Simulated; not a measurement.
The structure below was handed to an optimiser as a first guess. WF6 (intended: SMILES [F][W]([F])([F])([F])([F])[F]), positions of W1 and F6 exchanged.

```xyz
7

W      0.8879     1.5945     0.1935
F      1.1211    -0.4605    -1.3804
F     -1.1193     0.4587     1.3784
F     -1.1558     0.7887    -1.1903
F     -0.8884    -1.5941    -0.1905
F      0.0006     0.0001    -0.0011
F      1.1540    -0.7874     1.1904
```
Charge 0, spin multiplicity 1.

### Question
Describe the outcome of relaxing it with B3LYP (VWN5)-D3(BJ)/def2-TZVP with def2 ECPs, restricted.

### Answer
After 27 energy evaluations the energy has fallen by 2922.3 kJ/mol and the intended bonds are there. Against the start: Newly counted as bonds: W1–F5 (3.67 → 1.85 Å). The end point (Oh): minimum.

Final geometry:
Bond lengths (Å): W1–F2 1.846, W1–F3 1.846, W1–F4 1.846, W1–F5 1.846, W1–F6 1.846, W1–F7 1.846; angles (°): F2–W1–F3 180.0, F2–W1–F4 90.0, F2–W1–F5 90.0, F2–W1–F6 90.0, F2–W1–F7 90.0, F3–W1–F4 90.0, F3–W1–F5 90.0, F3–W1–F6 90.0, F3–W1–F7 90.0, F4–W1–F5 180.0, F4–W1–F6 90.0, F4–W1–F7 90.0, F5–W1–F6 90.0, F5–W1–F7 90.0, F6–W1–F7 180.0.

The atoms move a long way (RMSD 1.31 Å between start and end): W passes from a corner to the centre, and the crowded fluorines spread out around it. Spin–orbit coupling is left out, which matters for heavy atoms. Bonds are judged by distance (1.2 times the sum of covalent radii, 1.32 for bridging hydrogen, 1.5 where pieces are held stiffly; atoms across a flat four-ring of two O, N, S or halogen bridges, and doubly bridged s-block atoms, are not joined).
